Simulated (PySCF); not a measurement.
Compound: SiHMe2(OAc), C4H10O2Si.
Z-matrix (Å and degrees, PBE0-D3(BJ)/def2-SVP geometry), rows numbered from 1:
```
Si
H   1  1.4911
C   1  1.8656  2  110.72
H   3  1.1010  1  110.85  2   177.23
H   3  1.1006  1  110.92  2    57.08
H   3  1.1014  1  110.64  2   -62.85
C   1  1.8640  2  111.96  3  -126.53
H   7  1.1015  1  110.47  2    62.47
H   7  1.0995  1  109.93  2   -57.46
H   7  1.1012  1  110.86  2  -177.74
O   1  1.7263  2  107.79  3   111.97
C  11  1.3368  1  120.35  2    59.15
C  12  1.4999 11  112.45  1  -178.50
O  12  1.2059 11  122.67  1     1.94
H  13  1.0955 12  110.01 11   174.85
H  13  1.0992 12  109.96 11    52.76
H  13  1.1004 12  109.28 11   -64.45
```

The closed-shell ground state was solved at several levels (PySCF, density fitting, gas phase, non-relativistic).

```
          level  basis functions  total energy (Eh)  HOMO (eV)  LUMO (eV)  gap (eV)  dipole (D)
 B3LYP/pcSseg-1              176          -598.4614      -7.64      -0.02      7.62        2.12
B3LYP/def2-SVPD              230          -598.1962      -7.74      -0.19      7.55        2.20
```

(1) Estimate the row for PBE0/pcSseg-1, a basis of 176 functions; the other rows only guide the guess.

(2) Over all these levels, which gives the widest orbital gap and which the narrowest?

(3) How far do the dipole and the HOMO energy spread over the levels?

## Answers

(1) Total energy -597.9531 Eh, HOMO -7.92 eV, LUMO 0.25 eV, gap 8.17 eV, dipole 2.15 D.

(2) PBE0/pcSseg-1 (global hybrid, 25 % exact exchange) has the widest, 8.17 eV, and B3LYP/def2-SVPD (global hybrid, 20 % exact exchange) the narrowest, 7.55 eV. Functional and basis both differ between the two, so the spread mixes both effects.

(3) The dipole runs from 2.12 to 2.20 D (mean 2.16 D) and the HOMO from -7.92 to -7.64 eV.

One conformer stands for the species.

Wall-clock times with 17 atoms in the input: B3LYP/pcSseg-1 NMR shielding, 33 s; PBE0/pcSseg-1 NMR shielding, 45 s; TDDFT B3LYP/def2-SVPD, 7 min. They ran on one thread of AMD EPYC. This isn't a like-for-like benchmark. The hosts were shared, so the times are rough.
